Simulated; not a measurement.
C₃H₇O, charge -1, singlet, geometry from GFN2-xTB (a state made from the parent by changing its charge) (a gas-phase anion, which may not be bound at this level); HF/def2-SV(P).

Starting point, a job that works:

The program was given this input:
Input:
```yaml
crystal:
  periodic: [false, false, false]
  atoms:
    - {symbol: C, position_ang: [-1.12756485, -0.86254640, -0.00779438]}
    - {symbol: C, position_ang: [-0.07437412, 0.29509857, -0.23654507]}
    - {symbol: C, position_ang: [1.33993498, -0.41286726, -0.22263065]}
    - {symbol: O, position_ang: [-0.18679928, 1.30115493, 0.57799842]}
    - {symbol: H, position_ang: [-0.98941245, -1.28728552, 0.98628130]}
    - {symbol: H, position_ang: [-1.02648925, -1.65506640, -0.75421189]}
    - {symbol: H, position_ang: [-2.13317199, -0.44792335, -0.06537123]}
    - {symbol: H, position_ang: [-0.22350034, 0.57876120, -1.35559147]}
    - {symbol: H, position_ang: [1.52767070, -0.82857028, 0.76712799]}
    - {symbol: H, position_ang: [1.39943842, -1.21296341, -0.96542862]}
    - {symbol: H, position_ang: [2.11188314, 0.32569888, -0.43497280]}
basis:
  gaussian:
    orbitals: def2-SV_P_.json
hamiltonian:
  xc: hf
total_charge: -1
```
The basis file holds def2-SV(P) in the JSON format of the Basis Set Exchange.

It converges to -192.31217 Eh.

Edit:
```diff
   xc: hf
-total_charge: -1
```

**Question.** What does the program do after this edit?

**Answer.** The charge was typed as 0. The run ends without an error, but with the wrong result: -192.31391 Eh against -192.31217 Eh for the correct input (-1.10 kcal/mol). Signs: <S^2> 0.75 in place of 0.00.

Edit:
```diff
 total_charge: -1
+kpoints:
+  mp_grid: {grid: [1, 1, 1]}
```

**Question.** What does the program do after this edit?

**Answer.** A plane-wave key was typed in a Gaussian-basis run. The program stops before any SCF cycle: `Error: invalid value for 'basis.gaussian': such a run doesn't read kpoints; remove what it names`.

Edit:
```diff
 total_charge: -1
+magnetization: {spin_polarized: true, initial_magnetization: 2}
```

**Question.** What does the program do after this edit?

**Answer.** 2 unpaired electrons were typed, another state of the same parity. The run ends without an error, but with the wrong result: -192.15327 Eh against -192.31217 Eh for the correct input (99.7 kcal/mol). Signs: <S^2> 2.01 in place of 0.00.

Edit:
```diff
-    - {symbol: H, position_ang: [1.52767070, -0.82857028, 0.76712799]}
+    - {symbol: H, position_ang: [1.39625570, -0.53757817, 0.07429694]}
```

**Question.** Predict the outcome of the edited job.

**Answer.** Two atoms were placed far too close. The run ends without an error, but with the wrong result: -189.36289 Eh against -192.31217 Eh for the correct input (2.95 Eh).
